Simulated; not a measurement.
Candidate structures and what became of them. [Hf(OH)3]+, drawn as [OH][Hf+]([OH])[OH]. Multiplicity 1 throughout.

Atoms are numbered as in this geometry, which each start damages in one way:

```xyz
7

Hf     0.0695    -0.0938     0.1017
O      1.5857    -0.1208    -0.9519
H      2.4853    -0.4364    -1.1061
O     -0.3943    -0.9294     1.6841
H     -1.1945    -0.9118     2.2273
O     -1.2861     0.9825    -0.5702
H     -1.2656     1.5098    -1.3850
```
Charge +1, spin multiplicity 1.

Level of theory: B3LYP (VWN5)/def2-TZVP with def2 ECPs, restricted as run.

|  | start | first stationary point | final structure | point group | ΔE (kcal/mol) |
|---|---|---|---|---|---|
| A | all coordinates scaled by 0.88 | minimum | same bonds | C3v | 0.0 |
| B | all coordinates scaled by 1.25 | minimum | same bonds | C3v | 0.0 |
| C | bond Hf1-O2 stretched by 1.4 A | minimum | same bonds | C3v | 0.0 |
| D | bond O6-H7 stretched by 1.4 A | minimum | same bonds | C3v | 0.0 |
| E | every atom displaced at random, sigma 0.10 A | minimum | same bonds | C3v | 0.0 |

ΔE is the electronic energy of the final structure above the lowest one found. Bonds are judged by distance (1.2 times the sum of covalent radii, 1.32 for bridging hydrogen, 1.5 where pieces are held stiffly; atoms across a flat four-ring of two O, N, S or halogen bridges, and doubly bridged s-block atoms, are not joined). An optimiser finds the nearest stationary point, so a lower structure may exist.
Spin–orbit coupling is left out, which matters for heavy atoms.
